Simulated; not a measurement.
The numbers below are computed, except where a source is named.
Species: the americium ion Am76+. Configuration: [Ar] 3d1. Code: a radial shooting solver on a logarithmic mesh with Libxc functionals. Model: Dirac Kohn-Sham, LB94 model potential, spin-unpolarised, spherical densities, finite nucleus; open shells fill j = l - 1/2 first; Fermi nuclear charge, rms radius 5.9048 fm.

Unscreened Slater integrals over Kohn-Sham orbitals (cm^-1). Large and small components are both included. Empty in this configuration: 3d5/2.

F0(3d3/2,3d3/2): 1667900
F2(3d3/2,3d3/2): 853450
F0(3d3/2,3p3/2): 1502600
F2(3d3/2,3p3/2): 695980
G1(3d3/2,3p3/2): 688940
G3(3d3/2,3p3/2): 468570
F0(3d3/2,3p1/2): 1613400
G1(3d3/2,3p1/2): 874320
F0(3d3/2,3s1/2): 1548000
G2(3d3/2,3s1/2): 607170
F0(3d3/2,3d5/2): 1634200
F2(3d3/2,3d5/2): 841570
G2(3d3/2,3d5/2): 811680
G4(3d3/2,3d5/2): 525640
F0(3p3/2,3p3/2): 1408800
F2(3p3/2,3p3/2): 694220
F0(3p3/2,3p1/2): 1491900
G2(3p3/2,3p1/2): 679180
F0(3p3/2,3s1/2): 1441800
G1(3p3/2,3s1/2): 921640
F0(3p3/2,3d5/2): 1478400
F2(3p3/2,3d5/2): 700980
G1(3p3/2,3d5/2): 714140
G3(3p3/2,3d5/2): 486230
F0(3p1/2,3p1/2): 1600500
F0(3p1/2,3s1/2): 1533700
G1(3p1/2,3s1/2): 926610
F0(3p1/2,3d5/2): 1582800
G3(3p1/2,3d5/2): 564730
F0(3s1/2,3s1/2): 1481800
F0(3s1/2,3d5/2): 1522100
G2(3s1/2,3d5/2): 620850
F0(3d5/2,3d5/2): 1603200
F2(3d5/2,3d5/2): 832990
F4(3d5/2,3d5/2): 539900

Timing: the calculation behind this took 0.05 s of wall time on one thread (processor not recorded).
